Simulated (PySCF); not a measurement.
Curvature of the energy in the electron number along group 16, charge +1

Calculated with PySCF 2.14, in aug-cc-pVDZ, non-relativistic, aug-cc-pV(D+d)Z, non-relativistic, aug-cc-pVDZ-PP with ECP10MDF, ECP, aug-cc-pVDZ-PP with ECP28MDF, ECP, aug-cc-pVDZ-PP with ECP60MDF, ECP: one orbital is emptied in steps, and each cell gives the departure of E from the straight line at half an electron, in eV (from a cubic fit). The exact functional gives zero.

```tsv
species	orbital	LDA	PBE	r2SCAN	PBE0	BHandHLYP	LC-wPBE	wB97X	UHF
O⁺	2p alpha	-2.32	-2.25	-2.01	-1.59	-0.94	-0.92	-0.93	0.38
S⁺	3p alpha	-1.39	-1.35	-1.23	-0.97	-0.60	-0.24	-0.33	0.18
Se⁺	4p alpha	-1.26	-1.22	-1.14	-0.88	-0.57	-0.17	-0.25	0.14
Te⁺	5p alpha	-1.09	-1.06	-0.98	-0.76	-0.50	-0.09	-0.17	0.11
Po⁺	6p alpha	-1.04	-1.01	-0.93	-0.73	-0.48	-0.07	-0.15	0.10
```

Question: How does the mean departure depend on the functional?

Answer: LDA -1.42 eV; PBE -1.38 eV; r2SCAN -1.26 eV; PBE0 -0.99 eV; BHandHLYP -0.62 eV; LC-wPBE -0.30 eV; wB97X -0.37 eV; UHF 0.18 eV. Semilocal functionals are convex (delocalisation error), Hartree-Fock is concave or straight, and exact exchange removes curvature roughly in proportion to its share, so among the functionals the range-separated hybrids usually come closest to zero.

No spin-orbit coupling is included.

Run times: 24 of the runs behind this (PySCF) needed 0.06 to 4.7 s of wall time each (median 1 s), on one thread of Arm Neoverse V1. The hosts were shared, so the times are rough.
